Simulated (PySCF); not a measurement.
Mean harmonic wavenumber (cm⁻¹) of eight silicon and germanium compounds: PBE-D3(BJ) beside TPSSh-D3(BJ), computed with PySCF for isolated molecules in the bases named; differences from unrounded values. The eight are the first of their class met in an unordered collection, after screening for sound electronic states; none was chosen by its value. Each level has its own optimised geometry.

```json
[
 {"molecule": "C2H6GeN2, SMILES [NH2][Ge@H]1[CH]=N[CH2]1", "basis": "def2-SVP", "TPSSh-D3(BJ)": "1305", "PBE-D3(BJ)": "1268", "difference": "-37"},
 {"molecule": "C4H7ClSi, SMILES C=C=C(C)[SiH2]Cl", "basis": "def2-SVP", "TPSSh-D3(BJ)": "1243", "PBE-D3(BJ)": "1204", "difference": "-39"},
 {"molecule": "Si(F)3(vinyl) (C₂H₃F₃Si), SMILES F[Si](F)(F)C=C", "basis": "def2-SVP", "TPSSh-D3(BJ)": "1086", "PBE-D3(BJ)": "1056", "difference": "-30"},
 {"molecule": "C4H5ClSi, SMILES C(=C/C#C)/[SiH2]Cl", "basis": "def2-SVP", "TPSSh-D3(BJ)": "1148", "PBE-D3(BJ)": "1112", "difference": "-36"},
 {"molecule": "C₂H₉FSi₂, SMILES C[Si@@H](F)C[SiH3]", "basis": "def2-SVP", "TPSSh-D3(BJ)": "1229", "PBE-D3(BJ)": "1191", "difference": "-38"},
 {"molecule": "C₂H₈FNSi, SMILES [C@@H](C)([SiH2]F)N", "basis": "def2-SVP", "TPSSh-D3(BJ)": "1363", "PBE-D3(BJ)": "1324", "difference": "-39"},
 {"molecule": "SiHFBr2, SMILES Br[SiH](Br)F", "basis": "def2-SVP", "TPSSh-D3(BJ)": "703", "PBE-D3(BJ)": "676", "difference": "-27"},
 {"molecule": "CH₈O₂Si₃, SMILES [SiH3][SiH2][SiH2]OC=O", "basis": "def2-SVP", "TPSSh-D3(BJ)": "1032", "PBE-D3(BJ)": "991", "difference": "-41"}
]
```

PBE-D3(BJ) lies below TPSSh-D3(BJ) in 8 and above it in 0 of the eight; the mean signed difference is -36 and the largest -41 cm⁻¹.
